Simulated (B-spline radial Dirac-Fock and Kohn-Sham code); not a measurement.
## Relativistic shifts of the levels of Ac¹²⁺

System: the Ac¹²⁺ ion, configuration [Xe] 4f14 5d9.

Both columns are ΔSCF binding energies of the configuration average from an atomic code on a B-spline grid: non-relativistic Hartree-Fock with a point nucleus, and Dirac-Fock with a finite nucleus and the Coulomb interaction alone, averaged over the two j levels with weights 2j+1.

| shell | Hartree-Fock (eV) | Dirac-Fock (eV) | shift (eV) | shift (%) |
| --- | --- | --- | --- | --- |
| 1s | 94509.8 | 107604.0 | +13094.23 | +13.85 |
| 2s | 16546.1 | 20136.0 | +3589.86 | +21.70 |
| 2p | 15968.7 | 17199.9 | +1231.21 | +7.71 |
| 3s | 4301.9 | 5220.8 | +918.87 | +21.36 |
| 3p | 4022.4 | 4374.6 | +352.22 | +8.76 |
| 4s | 1224.4 | 1470.9 | +246.54 | +20.14 |
| 4p | 1096.2 | 1186.6 | +90.44 | +8.25 |
| 4f | 531.1 | 501.6 | -29.50 | -5.55 |
| 5s | 403.4 | 462.6 | +59.27 | +14.69 |
| 5p | 352.1 | 371.6 | +19.55 | +5.55 |
| 5d | 262.3 | 259.3 | -3.01 | -1.15 |

Relativity binds 1s, 2s, 2p, 3s, 3p, 4s, 4p, 5s, 5p more strongly, among those listed most of all 2s in relative terms, and 4f, 5d more weakly, because the contracted s and p shells screen the nucleus better.

Values without a named source are computed, but for edge energies of neutral atoms, which are taken from tables.
